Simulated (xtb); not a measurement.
H$_{3}$Sb, charge -1, doublet, at the geometry of the source list (a state made from the parent by changing its charge; the spin is typed, not shown lowest); GFN2-xTB with ALPB(water) run with xtb 6.7.1.

Starting point, a job that works:

xtb was given this input:
```
$ xtb mol.xyz --gfn 2 --chrg -1 --uhf 1 --alpb water --json

# file mol.xyz
4

Sb     0.00190000    -0.00510000     0.74390000
H     -0.87650000    -1.04080000    -0.25290000
H     -0.46500000     1.28180000    -0.23730000
H      1.33960000    -0.23590000    -0.25370000
```

It converges to -3.88301 Eh.

Edit:
```diff
 4
-
```

What happens when this is run?

The XYZ file lacks its comment line. The program stops before any SCF cycle: `-1- Error: Atom number missmatch in xyz file`.

Edit:
```diff
-H      1.33960000    -0.23590000    -0.25370000
+H     1.33960000   -0.23590000
```

Predict the outcome of the edited job.

The z coordinate of atom 4 was lost. The program stops before any SCF cycle: `-1- Error: Could not parse coordinates from xyz file`.

Edit:
```diff
 # file mol.xyz
-4
+5
```

Predict the outcome of the edited job.

The first line of the XYZ file counts one atom too many. The program stops before any SCF cycle: `-1- Error: Atom number missmatch in xyz file`.

Edit:
```diff
-H      1.33960000    -0.23590000    -0.25370000
+H     0.60386500   -0.10896000    0.29498000
```

What happens when this is run?

Atom 4 was placed far too close to atom 1. The run ends without an error, but with the wrong result: -0.01292 Eh against -3.88301 Eh for the correct input (3.87 Eh). Signs: gap 2.68 eV in place of 0.00 eV; gradient norm 19.670 Eh/bohr in place of 0.122 Eh/bohr.
